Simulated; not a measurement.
Rf I, configuration [Rn] 5f14 6d2 7s2. All-electron calculation, Dirac Kohn-Sham, LDA (Slater exchange, Perdew-Wang correlation), spin-unpolarised, spherical densities, point nucleus; open shells fill j = l - 1/2 first. Program: a radial shooting solver on a logarithmic mesh with Libxc functionals.

Spin-orbit splittings of the eigenvalues, e(l+1/2) - e(l-1/2), with zeta = 2 splitting/(2l+1) and mean radii in bohr:

shell  occ.  splitting (eV)  zeta (eV)  <r> j=l-1/2  <r> j=l+1/2
2p        6            7203       4802      0.03661      0.04864
3p        6               ?          ?       0.1130       0.1345
3d       10           317.3      126.9       0.1151       0.1211
4p        6           473.2      315.5       0.2575       0.2980
4d       10           81.61      32.64       0.2905       0.3018
4f       14           23.20      6.627       0.2827       0.2880
5p        6           127.6      85.09       0.5383       0.6223
5d       10           18.56      7.425       0.6730       0.7008
5f       14           2.986     0.8530       0.9315       0.9628
6p        6           20.49      13.66        1.261        1.545
6d        2          0.8535     0.3414        2.689        3.032

Estimate the 3p splitting.

Answer. 1712 eV (zeta = 1142 eV).

Timing: the calculation behind this took 0.34 s of wall time on one thread (processor not recorded).
